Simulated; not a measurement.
Relaxation of a periodic cell of 36 atoms, H₃C₂N (packed as 6 CH3CN, density as packed 0.60 g/cm³ with natural masses), to a largest force component of 0.3 eV/Å in at most 15 steps.

Computed with an electronic-structure code, DFT PBE-D3(BJ), scalar-relativistic, plane waves, PAW. Settings: accuracy low, cutoff 420 eV, k mesh 1x1x1, fermi-dirac smearing 0.05 eV, no spin polarisation.

```xyz
36
Lattice="8.7876 0.0000 0.0000 0.0000 8.7876 0.0000 0.0000 0.0000 8.7876" Properties=species:S:1:pos:R:3:forces:R:3
C 3.821 3.634 8.955 0.49 -0.01 -0.24
C 5.103 3.541 8.261 1.41 -0.06 -0.84
N 6.138 3.465 7.702 -1.72 0.23 0.89
H 3.681 4.641 9.352 0.00 0.20 0.01
H 3.004 3.410 8.266 -0.05 0.06 -0.19
H 3.789 2.923 9.783 0.07 -0.19 0.15
C 0.873 1.461 8.211 -0.65 0.00 0.38
C -0.412 1.456 8.906 -1.48 0.06 0.32
N -1.448 1.453 9.467 1.54 -0.10 -1.02
H 1.404 2.393 8.409 -0.03 0.13 -0.02
H 1.487 0.625 8.552 0.12 -0.13 -0.08
H 0.717 1.367 7.134 -0.04 -0.02 -0.10
C 7.971 6.386 3.303 -0.40 0.20 0.62
C 7.210 6.852 4.459 -0.84 0.47 1.21
N 6.595 7.228 5.392 0.94 -0.45 -1.46
H 8.345 7.238 2.732 0.05 0.13 -0.15
H 8.820 5.782 3.631 -0.44 0.26 0.37
H 7.336 5.779 2.655 -0.09 -0.14 -0.11
C 3.052 0.730 4.082 0.09 -0.13 0.41
C 2.932 0.274 5.464 -0.06 -0.53 1.53
N 2.836 -0.095 6.579 0.20 0.56 -1.87
H 2.562 1.699 3.963 -0.03 0.19 0.04
H 4.104 0.833 3.810 0.20 0.00 -0.01
H 2.582 0.012 3.407 0.01 -0.16 -0.11
C 1.390 4.455 2.696 0.64 -0.16 -0.04
C 2.088 4.699 3.956 0.76 0.19 1.27
N 2.651 4.897 4.972 -0.86 -0.33 -1.50
H 1.064 5.400 2.257 0.23 -0.10 -0.28
H 2.054 3.950 1.991 0.12 -0.06 -0.06
H 0.515 3.826 2.867 -0.10 0.04 0.03
C 8.511 1.116 3.254 0.12 0.33 0.71
C 8.203 2.260 4.108 -0.39 0.77 0.90
N 7.955 3.184 4.796 0.38 -1.24 -1.03
H 7.623 0.493 3.126 -0.12 0.06 -0.10
H 8.845 1.458 2.273 -0.07 -0.01 0.14
H 9.301 0.513 3.704 -0.01 -0.08 0.23
```

Q: Where does it end, and by what steps?

A: The run ended unconverged. Limits of this set-up: coarse k mesh, low accuracy level. After 14 steps the energy has fallen by 1.791 eV; H5 moved furthest, 2.17 Å.

```
step  energy less start (eV)  largest force component (eV/Å)  accepted
   0                  0.0000                           1.869       yes
   1                 -0.4603                           0.312       yes
   2                 -0.7085                           0.365       yes
   3                 -0.8914                           0.579       yes
   4                 -1.0298                           0.541       yes
   5                 -1.1577                           0.408       yes
   6                 -1.2732                           0.720       yes
   7                 -1.3792                           0.831       yes
   8                 -1.4582                           0.814       yes
   9                 -1.5214                           0.808       yes
  10                 -1.5788                           0.839       yes
  11                 -1.6326                           0.754       yes
  12                 -1.6869                           0.809       yes
  13                 -1.7374                           0.902       yes
  14                 -1.7915                           1.059       yes
```

```xyz
36
Lattice="8.7876 0.0000 0.0000 0.0000 8.7876 0.0000 0.0000 0.0000 8.7876" Properties=species:S:1:pos:R:3
C 4.530 3.889 7.999
C 5.822 4.180 8.631
N 6.844 4.409 9.160
H 3.761 4.566 8.404
H 4.577 4.035 6.902
H 4.232 2.847 8.207
C -0.332 1.667 7.980
C -1.059 0.994 9.042
N -1.626 0.449 9.902
H -0.062 2.685 8.297
H 0.575 1.098 7.716
H -0.967 1.761 7.088
C 7.234 6.123 3.466
C 6.756 7.049 4.479
N 6.409 7.809 5.293
H 7.827 6.665 2.717
H 7.833 5.332 3.947
H 6.395 5.635 2.945
C 3.811 0.829 4.547
C 3.032 0.483 5.721
N 2.400 0.217 6.662
H 3.774 1.916 4.388
H 4.852 0.506 4.695
H 3.413 0.315 3.662
C 1.567 4.381 2.296
C 2.294 4.281 3.549
N 2.883 4.177 4.546
H 1.596 5.408 1.912
H 2.021 3.717 1.547
H 0.518 4.089 2.434
C 8.843 0.891 3.887
C 8.224 2.096 4.400
N 7.725 3.067 4.804
H 8.176 0.439 3.137
H 9.797 1.140 3.399
H 9.030 0.189 4.710
```

The run took 19 s on 1 thread of AMD EPYC 9R45 96-Core Processor (Zen 5), on a shared host, peak memory 0.6 GiB.
